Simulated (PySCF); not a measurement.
A side-by-side comparison of computed properties.

First species: C9H10.
SMILES: `C=C(C)c1ccccc1`

Second species: C7H5F3O2.
SMILES: `C=CC#CC(=O)OCC(F)(F)F`

Levels: PBE0/pcSseg-1 for dipole moment, HOMO energy, LUMO energy and HOMO–LUMO gap; GFN2-xTB for rotational constant A and rotational constant C. Geometries: GFN2-xTB. Each species is one conformer at its optimised geometry, gas phase, non-relativistic unless stated; the electronic structure was computed with PySCF and density fitting.

Dipoles, sizes and rotational constants follow the conformer. The torsions of the flexible species, by atom-mapped SMILES:
- `[CH2:1]=[C:2]([CH3:3])[c:4]1[cH:5][cH:6][cH:7][cH:8][cH:9]1`: C1–C2–C4–C5 -144°
- `[CH2:1]=[CH:2][C:3]#[C:4][C:5](=[O:6])[O:7][CH2:8][C:9]([F:10])([F:11])[F:12]`: C4–C5–O7–C8 -178°, C5–O7–C8–C9 105°, O7–C8–C9–F10 -56°

| property | column X | column Y |
| --- | --- | --- |
| dipole moment | 3.64 D | 0.35 D |
| HOMO energy | -7.88 eV | -6.64 eV |
| LUMO energy | -2.29 eV | -0.72 eV |
| HOMO–LUMO gap | 5.59 eV | 5.92 eV |
| rotational constant A | 2.116 GHz | 3.622 GHz |
| rotational constant C | 0.341 GHz | 0.955 GHz |

(1) Which column belongs to which species?

(2) How does each property change from the first species to the second?

Results:

(1) Column X is the second species and column Y the first. The first has 19 atoms and 64 electrons, the second 17 and 90.

(2) dipole moment +3.29 D; HOMO energy -1.24 eV; LUMO energy -1.57 eV; HOMO–LUMO gap -0.33 eV; rotational constant A -1.506 GHz; rotational constant C -0.614 GHz.

On the first: The dipole equals about 1.2 × 10⁻³⁰ C·m (1 D = 3.33564 × 10⁻³⁰ C·m).

On the second: The dipole matches unit charges of opposite sign 0.76 Å apart (1 e·Å = 4.8032 D). A dipole of 3.64 D is allowed in C1, and pure rotational transitions are dipole-allowed.

Of two timed runs behind this (PBE0/pcSseg-1 NMR shielding; inputs of 17 to 19 atoms), the shorter took 38 s of wall time and the longer 74 s, on one thread (processor not recorded).
